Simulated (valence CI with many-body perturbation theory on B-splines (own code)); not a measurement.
# Forbidden lines of Db XCIX

Computed by configuration interaction combined with many-body perturbation theory (CI+MBPT): five valence electrons over a frozen Dirac-Fock core [He], a basis of 9 s, 9 p, 8 d, 6 f, 3 g, 1 h functions for each j, with the one-electron correlation potential Σ1, the two-electron term Σ2, the three-electron term Σ3, Breit, model QED; selected CI, second order for the rest (own B-spline code, finite nucleus).

The last digits are not significant, and no measured levels were compared; by estimate large intervals hold to a few tenths of a per cent, small ones and those within an open d or f shell to about a per cent. Among the levels kept, up to 1500 cm⁻¹ of a level comes from second order outside the variational space, and about a tenth of that is noise between levels of different J, which matters for small intervals.

Lines 1 to 50 of 77 in falling wavelength, among levels below 2097.3 Ry, chosen from the decays that carry over 1 % of a level's rate. Wavelengths and rates use the calculated energies. Electric multipoles are in the length gauge, E1 and E2 with the static RPA response of the core. Weak lines are less certain than strong ones. Lines between different terms over intervals too small for the method are left out, as are lines whose strength nearly cancels.

Levels are named by their leading jj configuration (3d3/2^4 stands for four electrons in 3d with j = 3/2), which in mixed levels can hold well under half, so a name can repeat and another be missing. Letters in brackets count levels of one name in rising energy.

| λ vac (Å) | Upper | Lower | Type | A (s⁻¹) | Branch % |
| --- | --- | --- | --- | --- | --- |
| 3.975 | (2s^2 2p1/2 2p3/2 3d5/2) J=9/2 | (2s^2 2p1/2 2p3/2 3s) J=5/2 | E2 | 3.45e+10 | 1.1 |
| 1.592 | (2s^2 2p1/2 2p3/2^2) J=3/2 | (2s^2 2p1/2^2 2p3/2) J=3/2 | M1 | 3.80e+12 | 99.1 |
| 1.589 | (2s^2 2p1/2 2p3/2^2) J=5/2 | (2s^2 2p1/2^2 2p3/2) J=3/2 | M1 | 6.26e+11 | 84.3 |
| 1.589 | (2s^2 2p1/2 2p3/2^2) J=5/2 | (2s^2 2p1/2^2 2p3/2) J=3/2 | E2 | 1.16e+11 | 15.7 |
| 1.586 | (2s^2 2p1/2 2p3/2 3p3/2) J=5/2 [a] | (2s^2 2p1/2^2 3p3/2) J=3/2 | M1 | 2.38e+12 | 2.9 |
| 1.585 | (2s^2 2p1/2 2p3/2 3p3/2) J=1/2 [a] | (2s^2 2p1/2^2 3p3/2) J=3/2 | M1 | 1.79e+12 | 2.1 |
| 1.584 | (2s^2 2p1/2 2p3/2 3d5/2) J=7/2 [a] | (2s^2 2p1/2^2 3d5/2) J=5/2 | M1 | 2.27e+12 | 2.2 |
| 1.584 | (2s^2 2p1/2 2p3/2 3p3/2) J=3/2 [a] | (2s^2 2p1/2^2 3p3/2) J=3/2 | M1 | 9.87e+11 | 1.1 |
| 1.584 | (2s^2 2p1/2 2p3/2 3p1/2) J=1/2 | (2s^2 2p1/2^2 3p1/2) J=1/2 | M1 | 2.56e+12 | 14.9 |
| 1.583 | (2s^2 2p1/2 2p3/2 3p1/2) J=3/2 [a] | (2s^2 2p1/2^2 3p1/2) J=1/2 | M1 | 1.76e+12 | 9.4 |
| 1.583 | (2s^2 2p3/2^3) J=3/2 | (2s^2 2p1/2 2p3/2^2) J=1/2 | M1 | 9.57e+11 | 8.9 |
| 1.582 | (2s^2 2p1/2 2p3/2 3d5/2) J=9/2 | (2s^2 2p1/2^2 3d5/2) J=5/2 | E2 | 6.42e+10 | 2.1 |
| 1.575 | (2s^2 2p1/2 2p3/2 3p3/2) J=3/2 [b] | (2s^2 2p1/2^2 3p3/2) J=3/2 | M1 | 1.59e+12 | 2.0 |
| 1.568 | (2s^2 2p1/2 2p3/2^2) J=1/2 | (2s^2 2p1/2^2 2p3/2) J=3/2 | M1 | 1.95e+12 | 95.7 |
| 1.568 | (2s^2 2p1/2 2p3/2^2) J=1/2 | (2s^2 2p1/2^2 2p3/2) J=3/2 | E2 | 8.86e+10 | 4.3 |
| 1.563 | (2s^2 2p3/2^3) J=3/2 | (2s^2 2p1/2 2p3/2^2) J=5/2 | M1 | 9.94e+11 | 9.2 |
| 1.563 | (2s^2 2p3/2^3) J=3/2 | (2s^2 2p1/2 2p3/2^2) J=5/2 | E2 | 1.89e+11 | 1.8 |
| 1.562 | (2s^2 2p1/2 2p3/2 3p1/2) J=3/2 [b] | (2s^2 2p1/2^2 3p1/2) J=1/2 | M1 | 8.19e+11 | 2.3 |
| 1.560 | (2s^2 2p3/2^3) J=3/2 | (2s^2 2p1/2 2p3/2^2) J=3/2 | M1 | 3.93e+12 | 36.5 |
| 0.7199 | (2s^2 2p1/2 2p3/2 3p1/2) J=1/2 | (2s^2 2p1/2 2p3/2^2) J=1/2 | M1 | 8.31e+11 | 4.8 |
| 0.7198 | (2s^2 2p1/2 2p3/2 3p1/2) J=3/2 [a] | (2s^2 2p1/2 2p3/2^2) J=1/2 | E2 | 1.76e+12 | 9.4 |
| 0.7198 | (2s^2 2p1/2 2p3/2 3p1/2) J=3/2 [a] | (2s^2 2p1/2 2p3/2^2) J=1/2 | M1 | 4.69e+11 | 2.5 |
| 0.7195 | (2s^2 2p1/2 2p3/2 3p1/2) J=5/2 | (2s^2 2p1/2 2p3/2^2) J=1/2 | E2 | 4.02e+12 | 19.3 |
| 0.7167 | (2s^2 2p1/2^2 3p1/2) J=1/2 | (2s^2 2p1/2^2 2p3/2) J=3/2 | E2 | 2.06e+13 | 88.9 |
| 0.7167 | (2s^2 2p1/2^2 3p1/2) J=1/2 | (2s^2 2p1/2^2 2p3/2) J=3/2 | M1 | 2.50e+12 | 10.8 |
| 0.7157 | (2s^2 2p1/2 2p3/2 3p1/2) J=1/2 | (2s^2 2p1/2 2p3/2^2) J=5/2 | E2 | 4.17e+12 | 24.2 |
| 0.7156 | (2s^2 2p1/2 2p3/2 3p1/2) J=3/2 [a] | (2s^2 2p1/2 2p3/2^2) J=5/2 | M1 | 1.61e+12 | 8.6 |
| 0.7156 | (2s^2 2p1/2 2p3/2 3p1/2) J=3/2 [a] | (2s^2 2p1/2 2p3/2^2) J=5/2 | E2 | 4.15e+11 | 2.2 |
| 0.7154 | (2s^2 2p1/2 2p3/2 3p1/2) J=3/2 [b] | (2s^2 2p1/2 2p3/2^2) J=1/2 | E2 | 2.26e+12 | 6.3 |
| 0.7153 | (2s^2 2p1/2 2p3/2 3p1/2) J=5/2 | (2s^2 2p1/2 2p3/2^2) J=5/2 | E2 | 1.16e+13 | 55.8 |
| 0.7153 | (2s^2 2p1/2 2p3/2 3p1/2) J=5/2 | (2s^2 2p1/2 2p3/2^2) J=5/2 | M1 | 1.19e+12 | 5.7 |
| 0.7151 | (2s^2 2p1/2 2p3/2 3p1/2) J=1/2 | (2s^2 2p1/2 2p3/2^2) J=3/2 | E2 | 6.26e+12 | 36.4 |
| 0.7151 | (2s^2 2p1/2 2p3/2 3p1/2) J=1/2 | (2s^2 2p1/2 2p3/2^2) J=3/2 | M1 | 2.13e+12 | 12.4 |
| 0.7149 | (2s^2 2p1/2 2p3/2 3p1/2) J=3/2 [a] | (2s^2 2p1/2 2p3/2^2) J=3/2 | E2 | 1.18e+13 | 62.8 |
| 0.7147 | (2s^2 2p1/2 2p3/2 3p1/2) J=5/2 | (2s^2 2p1/2 2p3/2^2) J=3/2 | E2 | 2.90e+12 | 14.0 |
| 0.7113 | (2s^2 2p1/2 2p3/2 3p1/2) J=3/2 [b] | (2s^2 2p1/2 2p3/2^2) J=5/2 | E2 | 1.12e+13 | 31.4 |
| 0.7113 | (2s^2 2p1/2 2p3/2 3p1/2) J=3/2 [b] | (2s^2 2p1/2 2p3/2^2) J=5/2 | M1 | 4.06e+11 | 1.1 |
| 0.7107 | (2s^2 2p1/2 2p3/2 3p1/2) J=3/2 [b] | (2s^2 2p1/2 2p3/2^2) J=3/2 | E2 | 1.49e+12 | 4.2 |
| 0.7107 | (2s^2 2p1/2 2p3/2 3p1/2) J=3/2 [b] | (2s^2 2p1/2 2p3/2^2) J=3/2 | M1 | 1.19e+12 | 3.3 |
| 0.6393 | (2s 2p1/2^2 2p3/2 3p3/2) J=7/2 | (2s 2p1/2^2 2p3/2^2) J=3/2 | E2 | 8.72e+11 | 1.1 |
| 0.6333 | (2s 2p1/2^2 2p3/2 3p3/2) J=7/2 | (2s 2p1/2^2 2p3/2^2) J=5/2 | E2 | 8.27e+12 | 10.4 |
| 0.6333 | (2s^2 2p1/2 2p3/2 3p3/2) J=3/2 [b] | (2s^2 2p1/2 2p3/2^2) J=1/2 | E2 | 4.68e+12 | 5.8 |
| 0.6331 | (2s^2 2p1/2 2p3/2 3p3/2) J=5/2 [b] | (2s^2 2p1/2 2p3/2^2) J=1/2 | E2 | 4.76e+12 | 5.5 |
| 0.6322 | (2s^2 2p1/2^2 3p3/2) J=3/2 | (2s^2 2p1/2^2 2p3/2) J=3/2 | E2 | 1.19e+13 | 14.8 |
| 0.6317 | (2s^2 2p1/2 2p3/2 3p3/2) J=5/2 [a] | (2s^2 2p1/2 2p3/2^2) J=5/2 | E2 | 1.89e+12 | 2.3 |
| 0.6316 | (2s^2 2p1/2 2p3/2 3p3/2) J=1/2 [a] | (2s^2 2p1/2 2p3/2^2) J=5/2 | E2 | 2.80e+12 | 3.3 |
| 0.6315 | (2s^2 2p1/2 2p3/2 3p3/2) J=3/2 [a] | (2s^2 2p1/2 2p3/2^2) J=5/2 | E2 | 6.50e+12 | 7.4 |
| 0.6315 | (2s^2 2p1/2 2p3/2 3p3/2) J=7/2 | (2s^2 2p1/2 2p3/2^2) J=5/2 | E2 | 8.58e+12 | 9.8 |
| 0.6312 | (2s^2 2p1/2 2p3/2 3p3/2) J=5/2 [a] | (2s^2 2p1/2 2p3/2^2) J=3/2 | E2 | 7.61e+12 | 9.1 |
| 0.6311 | (2s^2 2p1/2 2p3/2 3p3/2) J=1/2 [a] | (2s^2 2p1/2 2p3/2^2) J=3/2 | E2 | 6.84e+12 | 8.0 |

The run behind this needed 2.8 min on one thread of Arm Neoverse V1. The host was shared with other jobs, which can slow a run.
